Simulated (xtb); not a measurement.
xtb input (GFN2-xTB):

```bash
xtb mol.xyz --gfn 2 --ohess tight --chrg 0 --uhf 1
```
mol.xyz:
```
17

C      2.65088938     0.38335068     0.60600590
C      1.38945976     0.77984979    -0.10575287
C      0.47565864    -0.40145017    -0.32871278
C     -0.77911305    -0.00900028    -1.12404327
C     -1.97511426     0.00955121    -0.62929941
C     -2.52492922    -0.27589514     0.73683403
H      3.33819593     1.23490292     0.78767209
H      2.45201690    -0.05956084     1.63347492
H      3.26597445    -0.37915026     0.10106429
H      1.67614005     1.20346195    -1.05351597
H      0.26464492    -0.90498832     0.62102289
H      1.01819255    -1.15504505    -0.91229385
H     -0.56983362     0.20165013    -2.12886037
H     -2.78716003     0.31280820    -1.33253880
H     -1.67843642    -0.44580031     1.43024871
H     -3.04449941     0.62464363     1.10672505
H     -3.11817048    -1.14455596     0.70220511
```

End of the output:

```
       5    201.12    -0.63292 ( 99.62%)    -0.64409 (  0.38%)    -0.63296
       6    273.35    -0.46957 ( 99.89%)    -0.55322 (  0.11%)    -0.46966
Note: The following floating-point exceptions are signalling: IEEE_UNDERFLOW_FLAG IEEE_DENORMAL
normal termination of xtb
   ------------------------------------------------------------------------

   temp. (K)  partition function   enthalpy   heat capacity  entropy
                                   cal/mol     cal/K/mol   cal/K/mol   J/K/mol
 298.15  VIB   399.                 3565.622     21.896     23.105
         ROT  0.180E+06              888.752      2.981     27.028
         INT  0.719E+08             4454.374     24.877     50.133
         TR   0.734E+27             1481.254      4.968     39.150
         TOT                        5935.6282    29.8448    89.2833   373.5614

       T/K    H(0)-H(T)+PV         H(T)/Eh          T*S/Eh         G(T)/Eh
   ------------------------------------------------------------------------
    298.15    0.945903E-02    0.157295E+00    0.424214E-01    0.114874E+00
   ------------------------------------------------------------------------

         :::::::::::::::::::::::::::::::::::::::::::::::::::::
         ::                  THERMODYNAMIC                  ::
         :::::::::::::::::::::::::::::::::::::::::::::::::::::
         :: total free energy         -18.232701876880 Eh   ::
         ::.................................................::
         :: total energy              -18.347575480263 Eh   ::
         :: zero point energy           0.147835957486 Eh   ::
         :: G(RRHO) w/o ZPVE           -0.032962354103 Eh   ::
         :: G(RRHO) contrib.            0.114873603383 Eh   ::
         :::::::::::::::::::::::::::::::::::::::::::::::::::::

optimized geometry written to: xtbopt.xyz

           -------------------------------------------------
          | TOTAL ENERGY              -18.347575480263 Eh   |
          | TOTAL ENTHALPY            -18.190280497138 Eh   |
          | TOTAL FREE ENERGY         -18.232701876880 Eh   |
          | GRADIENT NORM               0.000340576538 Eh/α |
          | HOMO-LUMO GAP               2.794563377630 eV   |
           -------------------------------------------------

------------------------------------------------------------------------
------------------------------------------------------------------------
 total:
 SCF:
 ANC optimizer:
 analytical hessian:
```
